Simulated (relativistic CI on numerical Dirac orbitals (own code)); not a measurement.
# Calculated levels, Sg⁹⁷⁺

Calculated at this level of theory: Dirac-Coulomb-Breit CI, orbitals from a KLI potential per configuration, model QED (radiative potential, 1s self-energy scaled to tabulated hydrogen-like ionisation energies), unscaled Slater integrals (own radial code, finite nucleus).

CI space (outside the closed core 1s2): 2s2 2p5, 2s 2p6, 2s2 2p4 3s, 2s2 2p4 3p, 2s2 2p4 3d, 2p6 3s, 2p6 3p, 2s 2p5 3s, 2p6 3d, 2s 2p5 3p, 2s2 2p4 4s, 2s2 2p4 4p, 2s 2p5 3d, 2s2 2p4 4d, 2s2 2p3 3s2, 2s2 2p4 4f, 2s2 2p3 3s 3p, 2s2 2p4 5s, 2s2 2p3 3s 3d, 2s2 2p4 5p, 2s2 2p3 3p2, 2s2 2p4 5d, 2s2 2p4 5f, 2s2 2p4 5g, 2s2 2p3 3p 3d, 2s 2p4 3s2, 2s2 2p3 3d2, 2s 2p5 4s, 2s 2p5 4p, 2s 2p4 3s 3p, 2s 2p5 4d, 2s 2p5 4f, 2s 2p4 3s 3d, 2s 2p4 3p2, 2s 2p4 3p 3d, 2s 2p5 5s. Levels of other configurations are missing.

| No. | Configuration | Term | J | E (Ry) | % | Landé g | jj configuration (%) |
| --- | --- | --- | --- | --- | --- | --- | --- |
| 41 | 2s 2p5 3s | 2P° | 3/2 | 1898.39 | 72 | 1.349 | 2s 2p3/2^3 3s (99) |
| 42 | 2s 2p5 3s | 2P° | 1/2 | 1906.59 | 88 | 0.825 | 2s 2p3/2^3 3s (100) |
| 43 | 2s 2p5 3s | 2P° | 3/2 | 1908.25 | 82 | 1.345 | 2s 2p3/2^3 3s (100) |
| 44 | 2s 2p5 3p | 2D | 5/2 | 1912.94 | 44 | 1.254 | 2s 2p3/2^3 3p1/2 (100) |
| 45 | 2s 2p5 3p | 4P | 3/2 | 1913.34 | 44 | 1.578 | 2s 2p3/2^3 3p1/2 (100) |
| 46 | 2s 2p5 3p | 2P | 1/2 | 1924.06 | 43 | 1.275 | 2s 2p3/2^3 3p1/2 (100) |
| 47 | 2s 2p5 3p | 2D | 3/2 | 1924.11 | 59 | 0.941 | 2s 2p3/2^3 3p1/2 (100) |
| 48 | 2p4(3P) 4p | 4D° | 7/2 | 1934.75 | 67 | 1.283 | 2p3/2^2 4p3/2 (100) |
| 49 | 2p4(3P) 4p | 2D° | 5/2 | 1934.83 | 52 | 1.280 | 2p3/2^2 4p3/2 (100) |
| 50 | 2p4(1D) 4p | 2P° | 1/2 | 1934.97 | 51 | 1.200 | 2p3/2^2 4p3/2 (100) |
| 51 | 2p4(3P) 4p | 2P° | 3/2 | 1937.23 | 52 | 1.269 | 2p3/2^2 4p3/2 (100) |
| 52 | 2p4(3P) 4d | 2F | 7/2 | 1941.05 | 39 | 1.055 | 2p3/2^2 4d3/2 (100) |
| 53 | 2p4(1D) 4d | 2F | 5/2 | 1941.19 | 30 | 1.091 | 2p3/2^2 4d3/2 (100) |
| 54 | 2p4(3P) 4d | 4D | 3/2 | 1941.28 | 29 | 1.160 | 2p3/2^2 4d3/2 (100) |
| 55 | 2p4(3P) 4d | 4P | 1/2 | 1941.40 | 54 | 1.706 | 2p3/2^2 4d3/2 (100) |
| 56 | 2p4(1S) 4p | 2P° | 3/2 | 1943.36 | 69 | 1.315 | 2p3/2^2 4p3/2 (100) |
| 57 | 2p4(1S) 4d | 2D | 3/2 | 1949.24 | 72 | 0.785 | 2p3/2^2 4d3/2 (100) |
| 58 | 2p4(3P) 4d | 4F | 9/2 | 1955.68 | 67 | 1.217 | 2p3/2^2 4d5/2 (100) |
| 59 | 2p4(1D) 4d | 2F | 7/2 | 1955.71 | 50 | 1.214 | 2p3/2^2 4d5/2 (100) |
| 60 | 2p4(3P) 4d | 2P | 1/2 | 1956.34 | 66 | 1.112 | 2p3/2^2 4d5/2 (100) |
| 61 | 2p4(3P) 4d | 2D | 5/2 | 1957.30 | 54 | 1.200 | 2p3/2^2 4d5/2 (100) |
| 62 | 2p4(3P) 4d | 2P | 3/2 | 1957.33 | 48 | 1.193 | 2p3/2^2 4d5/2 (100) |
| 63 | 2p4(3P) 4f | 2G° | 9/2 | 1958.81 | 40 | 1.026 | 2p3/2^2 4f5/2 (100) |
| 64 | 2p4(1D) 4f | 2G° | 7/2 | 1958.92 | 35 | 1.015 | 2p3/2^2 4f5/2 (100) |
| 65 | 2p4(1D) 4f | 2F° | 5/2 | 1959.02 | 36 | 0.984 | 2p3/2^2 4f5/2 (100) |
| 66 | 2p4(3P) 4f | 4D° | 3/2 | 1959.10 | 43 | 0.893 | 2p3/2^2 4f5/2 (100) |
| 67 | 2p4(3P) 4f | 4D° | 1/2 | 1959.13 | 67 | 0.282 | 2p3/2^2 4f5/2 (100) |
| 68 | 2p4(1S) 4d | 2D | 5/2 | 1964.33 | 69 | 1.183 | 2p3/2^2 4d5/2 (100) |
| 69 | 2p4(3P) 4f | 4G° | 11/2 | 1965.48 | 67 | 1.175 | 2p3/2^2 4f7/2 (100) |
| 70 | 2p4(1D) 4f | 2G° | 9/2 | 1965.54 | 49 | 1.167 | 2p3/2^2 4f7/2 (100) |

Energies count from the lowest computed level; ° marks odd parity. Percentages are summed over parent terms; the parents shown are those of the largest component, closed shells are left out there. Filled j subshells are mostly left out of the jj labels.

The mean weight of the leading LS term, summed over parents, in these 30 levels is 55 %, and that of the leading jj configuration (from the same eigenvectors) 100 %, so jj coupling describes them better and the LS labels are nominal.

At this charge energies of transitions that change n are usually good to better than 1 %, and those within a shell (Δn = 0) to a few per cent.

LS names give the leading component of a level, which can be under half, so a name can repeat, a term be missing and a line seem to break the LS rules.

Run time: the run behind this took 1.6 s of wall time on one thread (processor not recorded).
